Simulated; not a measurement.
Geometry (Å), basis 6-31G*:
```xyz
20

C     -3.98470     0.71954    -0.32291
C     -2.55189     1.00958     0.11444
C     -1.59379    -0.14037    -0.18327
C     -0.15707     0.14369     0.25735
C      0.76467    -0.99207    -0.03494
S      2.47073    -0.96621     0.17127
C      2.91181     0.76702    -0.12695
H     -4.64833     1.55697    -0.10008
H     -4.03644     0.53011    -1.39777
H     -4.37941    -0.16290     0.18641
H     -2.19285     1.91556    -0.38494
H     -2.53276     1.22613     1.18753
H     -1.60318    -0.35723    -1.25605
H     -1.95011    -1.04785     0.31585
H      0.19083     1.05835    -0.23438
H     -0.15516     0.37434     1.33532
H      0.36832    -2.00000    -0.05661
H      3.99663     0.82026    -0.05306
H      2.47279     1.42516     0.62034
H      2.60371     1.07615    -1.12514
```

Output of a run of the program:

```
Functional definition: PBE0
integrals: 0.12 GiB planned
1453 factors; integrals over basis functions are off by at most 7.1e-4 eV
0.18 GiB of the device are held for the grids
0.88 GiB of device memory are held for the factors and their scratch space
mean field: 0.45 GiB planned
mean field evaluation 1: about -17246.4369 eV, gradient 4.4e1 eV
mean field evaluation 2: about -17243.0115 eV, gradient 5.0e1 eV
mean field evaluation 4: about -17255.7558 eV, gradient 2.7e0 eV
mean field evaluation 8: about -17256.3010 eV, gradient 2.8e-1 eV
mean field evaluation 16: about -17256.3018 eV, gradient 6.1e-4 eV
mean field -17256.30184211 eV, -634.1573959560 hartree, gradient 2.6e-5 eV, S^2 0.755090; 0 other end points of the search recorded, 0 dependent functions left out
reference -17256.30186564 eV, -634.1573968209 hartree; 33, 32 occupied and 102, 103 virtual orbitals, 1453 factors
Total energy: -17256.30186564 eV, -634.1573968209 hartree
```

Problem. Write an input that produces this run.

Solution. One answer among several that fit: 
Input:
```yaml
crystal:
  periodic: [false, false, false]
  atoms:
    - {symbol: C, position_ang: [-3.98469509, 0.71953996, -0.32290983]}
    - {symbol: C, position_ang: [-2.55189163, 1.00957825, 0.11443741]}
    - {symbol: C, position_ang: [-1.59378854, -0.14037010, -0.18327224]}
    - {symbol: C, position_ang: [-0.15706650, 0.14369192, 0.25735282]}
    - {symbol: C, position_ang: [0.76466919, -0.99207322, -0.03493546]}
    - {symbol: S, position_ang: [2.47073206, -0.96621148, 0.17126650]}
    - {symbol: C, position_ang: [2.91181306, 0.76702464, -0.12695472]}
    - {symbol: H, position_ang: [-4.64833386, 1.55696519, -0.10008016]}
    - {symbol: H, position_ang: [-4.03643909, 0.53010523, -1.39776625]}
    - {symbol: H, position_ang: [-4.37941105, -0.16289602, 0.18641443]}
    - {symbol: H, position_ang: [-2.19284735, 1.91555883, -0.38493642]}
    - {symbol: H, position_ang: [-2.53275641, 1.22612517, 1.18753103]}
    - {symbol: H, position_ang: [-1.60318050, -0.35723495, -1.25604840]}
    - {symbol: H, position_ang: [-1.95010926, -1.04784908, 0.31585161]}
    - {symbol: H, position_ang: [0.19083439, 1.05835310, -0.23437835]}
    - {symbol: H, position_ang: [-0.15516130, 0.37433961, 1.33531716]}
    - {symbol: H, position_ang: [0.36832351, -2.00000300, -0.05661498]}
    - {symbol: H, position_ang: [3.99662676, 0.82025576, -0.05306440]}
    - {symbol: H, position_ang: [2.47278769, 1.42516433, 0.62034232]}
    - {symbol: H, position_ang: [2.60371050, 1.07615108, -1.12513957]}
basis:
  gaussian:
    orbitals: 6-31G*
hamiltonian:
  xc: {name: PBE0}
magnetization: {spin_polarized: true, initial_magnetization: 1}
```
